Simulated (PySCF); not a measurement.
## Finite-field polarisability of C- (carbon, charge -1)

[He] 2s2 2p3, high-spin 4S determinant. Computed with PySCF 2.14 in aug-cc-pVQZ, with the non-relativistic Hamiltonian (point nucleus). Frozen: 1s2. Energy changes in a uniform field (μhartree):

| axis | F (au) | HF | MP2 | CCSD | CCSD(T) |
| --- | --- | --- | --- | --- | --- |
| x | 0.0022 | -97.580 | -111.604 | -114.218 | -119.379 |
| x | 0.0044 | -391.569 | -447.688 | -458.274 | -478.954 |

Task: Derive α along x at CCSD(T) from the two fields.

Result: With ΔE = −αF²/2 − γF⁴/24, α = −(16 ΔE(F) − ΔE(2F))/(6F²) = 49.28 bohr³.

Task: And the mean polarisability at each level?

Result: HF 40.28, MP2 46.07, CCSD 47.15, CCSD(T) 49.28 bohr³.

The polarisability of an anion needs two sets of diffuse s and p functions; this basis lacks them, so these values show the method and not the converged property.
